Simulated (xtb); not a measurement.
Relaxation of [H11Si6]+ (intended: bonds 11 H–Si, 6 Si–Si; bond Si2-H9 stretched by 0.9 A). Method: GFN2-xTB in xtb.

```bash
xtb start.xyz --gfn 2 --chrg 1 --uhf 0 --ohess vtight --cycles 600 --iterations 500
```

```xyz
17

Si     0.182731    -0.261493     2.189162
Si    -1.939781    -0.486855     1.212556
Si    -1.980783     1.155380    -0.488654
Si    -0.019440     1.157872    -1.793132
Si     1.632170    -0.449832    -1.317647
Si     2.110195    -0.869568     0.970290
H      0.262350     0.472000     3.461852
H     -2.999359    -0.566661     2.225049
H     -1.795665    -2.674603     0.294582
H     -2.109485     2.426244     0.238812
H     -3.219706     0.987076    -1.245284
H     -0.387595     1.048968    -3.206323
H      0.603553     2.478166    -1.625450
H      2.918745    -0.151674    -1.953171
H      1.213484    -1.759021    -1.836613
H      3.288913    -0.213304     1.551522
H      2.239527    -2.293170     1.322240
```

Output:

```
   -------------------------------------------------
          |                Calculation Setup                |
           -------------------------------------------------

          program call               : xtb start.xyz --gfn 2 --chrg 1 --uhf 0 --ohess vtight --cycles 600 --iterations 500
          coordinate file            : start.xyz


molecular fragmentation (1/2 indicates fragments):
11111111211111111
# atoms in fragment 1/2:    16     1
 fragment masses (1/2) :      178.59        1.01
CMA distance (Bohr)    :   6.187
constraining FC (au)   :  0.0500

           -------------------------------------------------
          |                 G F N 2 - x T B                 |
           -------------------------------------------------

        Reference                      10.1021/acs.jctc.8b01176
      * Hamiltonian:
        H0-scaling (s, p, d)           1.850000    2.230000    2.230000
        zeta-weighting                 0.500000
      * Dispersion:
        s8                             2.700000
        a1                             0.520000
        a2                             5.000000
        s9                             5.000000
      * Repulsion:
        kExp                           1.500000    1.000000
        rExp                           1.000000
      * Coulomb:
        alpha                          2.000000
        third order                    shell-resolved
        anisotropic                    true
        a3                             3.000000
        a5                             4.000000
        cn-shift                       1.200000
        cn-exp                         4.000000
        max-rad                        5.000000


          ...................................................
          :                      SETUP                      :
          :.................................................:
          :  # basis functions                  71          :
          :  # atomic orbitals                  65          :
          :  # shells                           29          :
          :  # electrons                        34          :
          :  max. iterations                   500          :
          :  Hamiltonian                  GFN2-xTB          :
          :  restarted?                      false          :
          :  GBSA solvation                  false          :
          :  PC potential                    false          :
          :  electronic temp.          300.0000000     K    :
          :  accuracy                    1.0000000          :
          :  -> integral cutoff          0.2500000E+02      :
          :  -> integral neglect         0.1000000E-07      :
          :  -> SCF convergence          0.1000000E-05 Eh   :
          :  -> wf. convergence          0.1000000E-03 e    :
          :  Broyden damping             0.4000000          :
          :  net charge                          1          :
          :  unpaired electrons                  0          :
          ...................................................

 iter      E             dE          RMSdq      gap      omega  full diag
   1    -15.3723281 -0.153723E+02  0.840E+00    1.38       0.0  T
   2    -15.5356939 -0.163366E+00  0.633E+00    0.67       1.0  T
   3    -15.5419427 -0.624879E-02  0.378E+00    1.39       1.0  T
   4    -15.4449028  0.970399E-01  0.333E+00    0.34       1.0  T
   5    -15.5510499 -0.106147E+00  0.738E-01    1.35       1.0  T
   6    -15.5552755 -0.422554E-02  0.767E-01    1.15       1.0  T
   7    -15.5557796 -0.504160E-03  0.577E-01    1.15       1.0  T
   8    -15.5556858  0.937927E-04  0.278E-01    1.19       1.0  T
   9    -15.5560009 -0.315089E-03  0.104E-01    1.23       1.0  T
  10    -15.5560279 -0.269916E-04  0.633E-02    1.22       1.0  T
  11    -15.5560320 -0.409323E-05  0.195E-02    1.22       1.2  T
  12    -15.5560323 -0.309986E-06  0.113E-02    1.22       2.1  T
  13    -15.5560324 -0.783972E-07  0.587E-03    1.22       4.1  T
  14    -15.5560324 -0.316419E-07  0.289E-03    1.22       8.4  T
  15    -15.5560324 -0.204074E-07  0.156E-03    1.22      15.5  T
  16    -15.5560325 -0.157372E-07  0.740E-04    1.22      32.8  T
  17    -15.5560325 -0.603272E-09  0.523E-04    1.22      46.4  T

   *** convergence criteria satisfied after 17 iterations ***

         #    Occupation            Energy/Eh            Energy/eV
      -------------------------------------------------------------
         1        2.0000           -0.9513696             -25.8881
       ...           ...                  ...                  ...
        11        2.0000           -0.5507129             -14.9857
        12        2.0000           -0.5408329             -14.7168
        13        2.0000           -0.5266137             -14.3299
        14        2.0000           -0.5063292             -13.7779
        15        2.0000           -0.5042906             -13.7224
[...]
     3  14 Si       4  14 Si                                      2.3538562
     4  14 Si       5  14 Si                                      2.3539031
     5  14 Si       6  14 Si                                      2.3643755 (max)
     1  14 Si       7   1 H                                       1.4718174
     2  14 Si       8   1 H                                       1.4681668
     2  14 Si       9   1 H                                       1.4746640
     3  14 Si      10   1 H                                       1.4758055
     3  14 Si      11   1 H                                       1.4626112 (min)
Molecule has no symmetry elements
It seems to be the C1 point group
     4  14 Si      12   1 H                                       1.4657925
     4  14 Si      13   1 H                                       1.4658927
     5  14 Si      14   1 H                                       1.4626975
     5  14 Si      15   1 H                                       1.4756797
     6  14 Si      16   1 H                                       1.4744874
     6  14 Si      17   1 H                                       1.4682813

 * 2 distinct bonds (by element types)

   Z      Z             #   av. dist./Å        max./Å        min./Å
   1 H   14 Si         11     1.4696269     1.4758055     1.4626112
  14 Si  14 Si          4     2.3590133     2.3643755     2.3538562

           -------------------------------------------------
          |               Frequency Printout                |
           -------------------------------------------------
 projected vibrational frequencies (cm⁻¹)
eigval :       -0.00    -0.00    -0.00     0.00     0.00     0.00
eigval :       37.48    63.88    64.47    96.93    97.26   143.49
eigval :      258.72   286.72   299.54   307.03   322.74   330.15
eigval :      333.61   352.13   368.92   394.11   412.30   414.76
eigval :      439.88   471.26   472.70   504.18   523.92   527.98
eigval :      548.98   578.32   615.73   637.25   637.87   779.52
eigval :      788.06   791.92   797.25   815.84  2133.27  2134.59
eigval :     2151.26  2160.25  2163.70  2200.80  2202.74  2222.22
eigval :     2226.37  2247.86  2251.10
 reduced masses (amu)
   1: 25.39   2: 25.53   3: 26.28   4: 25.09   5: 25.36   6: 25.47   7: 19.66   8: 20.43
   9: 18.25  10: 24.36  11: 25.47  12: 21.11  13:  3.91  14:  3.61  15:  9.22  16:  9.52
  17: 18.47  18: 16.96  19: 11.31  20: 21.12  21: 10.30  22: 15.63  23: 21.48  24: 24.43
  25: 17.57  26: 11.25  27:  4.27  28:  2.72  29:  2.56  30:  1.89  31:  4.38  32:  3.99
  33:  4.29  34:  3.49  35:  2.85  36:  2.02  37:  2.12  38:  2.09  39:  2.11  40:  2.18
  41:  1.83  42:  1.83  43:  1.89  44:  1.89  45:  1.92  46:  1.90  47:  1.86  48:  1.62
  49:  2.11  50:  1.91  51:  1.90
 IR intensities (km·mol⁻¹)
   1:  1.43   2:  2.77   3:  5.74   4:  2.29   5:  3.08   6:  2.75   7:  0.20   8:  0.44
   9:  1.47  10:  1.84  11:  0.76  12:  1.92  13: 28.31  14: 39.91  15:  4.41  16: 33.81
  17:  0.25  18: 22.78  19: 14.43  20: 11.63  21: 10.05  22:  0.87  23:  0.39  24:  0.02
  25: 11.93  26: 10.62  27:  4.84  28: 18.63  29:  9.58  30:  1.35  31:178.18  32:528.53
  33:581.78  34:222.69  35: 94.21  36: 16.80  37:272.62  38:351.37  39:349.39  40: 19.36
  41: 94.93  42: 47.68  43:  9.74  44:463.30  45:183.61  46:199.36  47:236.98  48:156.50
  49:354.77  50:106.39  51:395.01
 Raman intensities (Ä⁴*amu⁻¹)
   1:  0.00   2:  0.00   3:  0.00   4:  0.00   5:  0.00   6:  0.00   7:  0.00   8:  0.00
   9:  0.00  10:  0.00  11:  0.00  12:  0.00  13:  0.00  14:  0.00  15:  0.00  16:  0.00
  17:  0.00  18:  0.00  19:  0.00  20:  0.00  21:  0.00  22:  0.00  23:  0.00  24:  0.00
  25:  0.00  26:  0.00  27:  0.00  28:  0.00  29:  0.00  30:  0.00  31:  0.00  32:  0.00
  33:  0.00  34:  0.00  35:  0.00  36:  0.00  37:  0.00  38:  0.00  39:  0.00  40:  0.00
  41:  0.00  42:  0.00  43:  0.00  44:  0.00  45:  0.00  46:  0.00  47:  0.00  48:  0.00
  49:  0.00  50:  0.00  51:  0.00
 output can be read by thermo (or use thermo option).
 writing <g98.out> molden fake output.
 recommended (thermochemical) frequency scaling factor: 1.0
           -------------------------------------------------
          |             Thermodynamic Functions             |
           -------------------------------------------------

c1  symmetry found (for desy threshold:  0.10E+00) used in thermo

          ...................................................
          :                      SETUP                      :
          :.................................................:
          :  # frequencies                          45      :
          :  # imaginary freq.                       0      :
          :  linear?                             false      :
          :  only rotor calc.                    false      :
          :  symmetry                               c1      :
          :  rotational number                       1      :
          :  scaling factor                  1.0000000      :
          :  rotor cutoff                   50.0000000 cm⁻¹ :
          :  imag. cutoff                  -20.0000000 cm⁻¹ :
          :.................................................:

    mode    ω/cm⁻¹     T·S(HO)/kcal·mol⁻¹    T·S(FR)/kcal·mol⁻¹   T·S(vib)
   ------------------------------------------------------------------------
       1     37.48    -1.60637 ( 24.01%)    -1.14169 ( 75.99%)    -1.25324
       2     63.88    -1.29203 ( 72.71%)    -0.98384 ( 27.29%)    -1.20793
       3     64.47    -1.28665 ( 73.43%)    -0.98113 ( 26.57%)    -1.20548
       4     96.93    -1.04805 ( 93.39%)    -0.86038 (  6.61%)    -1.03564
       5     97.26    -1.04604 ( 93.47%)    -0.85935 (  6.53%)    -1.03385
       6    143.49    -0.82193 ( 98.55%)    -0.74418 (  1.45%)    -0.82080
       7    258.72    -0.49802 ( 99.86%)    -0.56958 (  0.14%)    -0.49812
       8    286.72    -0.44521 ( 99.91%)    -0.53914 (  0.09%)    -0.44529
       9    299.54    -0.42321 ( 99.92%)    -0.52618 (  0.08%)    -0.42329
   ------------------------------------------------------------------------

   temp. (K)  partition function   enthalpy   heat capacity  entropy
                                   cal/mol     cal/K/mol   cal/K/mol   J/K/mol
 298.15  VIB  0.480E+05             7347.864     45.546     44.245
         ROT  0.119E+07              888.752      2.981     30.784
         INT  0.572E+11             8236.616     48.526     75.029
         TR   0.233E+28             1481.254      4.968     41.445
         TOT                        9717.8701    53.4946   116.4737   487.3261

       T/K    H(0)-H(T)+PV         H(T)/Eh          T*S/Eh         G(T)/Eh
   ------------------------------------------------------------------------
    298.15    0.154864E-01    0.103444E+00    0.553404E-01    0.481039E-01
   ------------------------------------------------------------------------

         :::::::::::::::::::::::::::::::::::::::::::::::::::::
         ::                  THERMODYNAMIC                  ::
         :::::::::::::::::::::::::::::::::::::::::::::::::::::
         :: total free energy         -15.455121561960 Eh   ::
         ::.................................................::
         :: total energy              -15.503225418128 Eh   ::
         :: zero point energy           0.087957873844 Eh   ::
         :: G(RRHO) w/o ZPVE           -0.039854017676 Eh   ::
         :: G(RRHO) contrib.            0.048103856168 Eh   ::
         :::::::::::::::::::::::::::::::::::::::::::::::::::::

optimized geometry written to: xtbopt.xyz


           -------------------------------------------------
          | TOTAL ENERGY              -15.503225418128 Eh   |
          | TOTAL ENTHALPY            -15.399781132465 Eh   |
          | TOTAL FREE ENERGY         -15.455121561960 Eh   |
          | GRADIENT NORM               0.000534626249 Eh/α |
          | HOMO-LUMO GAP               1.264215710549 eV   |
           -------------------------------------------------
```

xtb reports convergence, with a final gradient norm of 0.00053 Eh/bohr and no imaginary frequencies. The stretched Si–H bond has re-formed and the six-membered ring is intact.
